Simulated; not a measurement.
Input (RPA@PBE/def2-QZVPP):
A basis named .json is the Basis Set Exchange file of that set.

Input:
```yaml
crystal:
  periodic: [false, false, false]
  atoms:
    - {symbol: Te, position_ang: [0.00620358, 0.00389442, 0.11172886]}
    - {symbol: Br, position_ang: [1.26107316, -2.46229674, -0.06754887]}
    - {symbol: Br, position_ang: [-1.27028991, 2.45651075, -0.09844829]}
basis:
  gaussian:
    orbitals: def2-QZVPP.json
hamiltonian:
  xc: pbe
total_charge: -1
magnetization: {spin_polarized: true, initial_magnetization: 1}
correlation: {method: rpa, electrons: outside_noble_gas}
```

End of the output:

```
integrals: 0.86 GiB planned
1698 factors; integrals over basis functions are off by at most 1.1e-3 eV
mean field: 1.37 GiB planned
mean field evaluation 1: about -147371.2556 eV, gradient 1.9e1 eV
mean field evaluation 2: about -147371.2526 eV, gradient 1.9e1 eV
mean field evaluation 4: about -147371.5270 eV, gradient 8.6e0 eV
mean field evaluation 8: about -147371.9149 eV, gradient 8.6e-2 eV
mean field evaluation 16: about -147371.9143 eV, gradient 4.6e-4 eV
mean field evaluation 32: about -147368.2830 eV, gradient 1.2e1 eV
mean field evaluation 64: about -147369.4020 eV, gradient 2.1e-4 eV
mean field evaluation 96: about -147369.6530 eV, gradient 2.0e0 eV
mean field evaluation 128: about -147371.8974 eV, gradient 6.1e-1 eV
mean field evaluation 160: about -147371.8928 eV, gradient 2.4e-2 eV
mean field -147371.91433050 eV, -5415.8179593746 hartree, gradient 1.5e-6 eV, S^2 0.752652; 9 other end points of the search recorded, 0 dependent functions left out
37 core orbitals not correlated
reference -147268.00895771 eV, -5411.9995073542 hartree; 11, 10 occupied and 212, 213 virtual orbitals, 1698 factors
Total energy: -147291.79333911 eV, -5412.8735672488 hartree
```
